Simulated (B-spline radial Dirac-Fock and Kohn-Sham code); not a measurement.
The N7-O45O45 Auger spectrum of Am⁺

System: americium as Am⁺ in the configuration [Rn] 5f7 7s1.

The run's input, task.json:

```json
{"items": [{
  "Z": 95,
  "q": 1,
  "cfg": [[1, 0, 2], [2, 0, 2], [2, 1, 6], [3, 0, 2], [3, 1, 6], [3, 2, 10], [4, 0, 2], [4, 1, 6], [4, 2, 10], [4, 3, 14], [5, 0, 2], [5, 1, 6], [5, 2, 10], [5, 3, 7], [6, 0, 2], [6, 1, 6], [7, 0, 1]],
  "A": 243,
  "rrms": 5.9048,
  "do": ["binding", "quiet", "double"]
}]}
```

Launch: `python xray_run.py task.json out`

Method: Dirac-Fock energy differences between relaxed states, corrected for Breit and QED terms. Computed with a B-spline atomic structure program. The two-hole levels come from diagonalising the Coulomb interaction among the jj configurations; intensities are independent-particle Coulomb rates. Kinetic energies are from the vacuum level. The model has no electron correlation. Open outer shells are spectators and are not coupled to the holes.

```
kinetic energy (eV)  J  leading jj holes (weight)  leading LS term (weight)  intensity (%)
              170.2  0                O4O4 (0.97)                ¹S0 (0.58)            4.9
              175.9  2                O4O4 (0.98)                ³F2 (0.55)            2.9
              183.7  4                O4O5 (0.98)                ¹G4 (0.89)           49.3
              184.2  1                O4O5 (1.00)                ³P1 (1.00)            0.8
              185.1  2                O4O5 (0.98)                ³P2 (0.51)            4.4
              187.2  3                O4O5 (1.00)                ³F3 (1.00)            6.1
              190.8  0                O5O5 (0.97)                ³P0 (0.58)            3.4
              194.9  2                O5O5 (1.00)                ¹D2 (0.49)            9.6
              196.9  4                O5O5 (0.98)                ³F4 (0.89)           18.5
```

The strongest line, by its leading LS label ¹G4, lies at 183.7 eV. The mean weight of the leading component is 0.98 in jj and 0.72 in LS coupling, so jj labels describe these levels better.
